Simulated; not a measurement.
Results of a calculation; reference values are marked as such.
Species: Fl. Configuration: [Rn] 5f14 6d10 7s2 7p2 (a chosen configuration; the ground configuration is not known). Code: a radial shooting solver on a logarithmic mesh with Libxc functionals. Model: Dirac Kohn-Sham, PBE, spin-unpolarised, spherical densities, point nucleus; open shells fill j = l - 1/2 first.

Spin-orbit splittings of the eigenvalues, e(l+1/2) - e(l-1/2), with zeta = 2 splitting/(2l+1) and mean radii in bohr:

shell  occ.  splitting (eV)  zeta (eV)  <r> j=l-1/2  <r> j=l+1/2
2p        6           12110       8072      0.02983      0.04370
3p        6            2940       1960      0.09506       0.1198
3d       10           485.4      194.2       0.1020       0.1086
4p        6           842.6      561.7       0.2167       0.2616
4d       10           131.9      52.77       0.2528       0.2644
4f       14           39.03      11.15       0.2435       0.2489
5p        6           244.2      162.8       0.4432       0.5304
5d       10           33.76      13.50       0.5586       0.5839
5f       14           7.358      2.102       0.6670       0.6828
6p        6           53.04      35.36       0.9387        1.168
6d       10           4.245      1.698        1.499        1.620
7p        2           3.533      2.356        2.818        4.442

The calculation behind this took 0.21 s (wall time) on one thread (processor not recorded).
